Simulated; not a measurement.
Coulomb parameter of the 5f shell of the mendelevium ion Md+ in the model configuration [Rn] 5f13 7s1, as a second difference U = [E(n + 0.5) + E(n - 0.5) - 2 E(n)] / (0.5)^2 with all orbitals relaxed. "Bare": the charge of the atom changes with n. "Screened": the 7s shell takes up the change at fixed total charge, which measures U(5f,5f) + U(7s,7s) - 2 U(5f,7s). All-electron calculation, scalar-relativistic Kohn-Sham, PBE, spin-unpolarised, spherical densities, point nucleus. Program: a radial shooting solver on a logarithmic mesh with Libxc functionals. Estimate both.

Answer. U(bare) = 13.296 eV, U(screened by 7s) = 4.276 eV, against the Slater integral F0(5f,5f) = 23.070 eV with frozen orbitals.

Time and hardware: 5 timed runs behind this took 0.32 to 0.34 s of wall time each (median 0.33 s), on one thread (processor not recorded).
